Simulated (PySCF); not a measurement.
F3Sc, charge -1, doublet, at a GFN2-xTB geometry (such geometries of metal compounds can be far from the true shape) (the multiplicity is a formal guess) (a gas-phase anion, which may not be bound at this level).

Input for PySCF:
```python
from pyscf import gto, scf

mol = gto.M(
    atom='''
Sc   -0.000000   -0.000000    0.000000
F    -1.557883   -0.965533    0.065918
F    -0.001039    1.695831   -0.698394
F     1.558922   -0.730298    0.632476
''',
    basis='6-31g**',
    charge=-1,
    spin=1,
    verbose=4,
)

mf = scf.ROHF(mol)
mf.kernel()
```

Problem. Give the nuclear repulsion energy at the level HF/6-31G** run with PySCF.

Solution. 204.0799 Eh

Problem. Estimate the number of basis functions that HF/6-31G** returns for this input.

Solution. 76

Problem. What Mulliken (on the basis functions themselves) charges in atom order does HF/6-31G** give?

Solution. Sc1 1.11, F2 -0.70, F3 -0.70, F4 -0.70

Problem. Give the total energy at the level HF/6-31G**.

Solution. -1058.273641 Ha

A gas-phase anion may not be bound at this level; its values then depend on the basis.

These values belong to the state on which the SCF converged, which isn't shown to be the lowest.
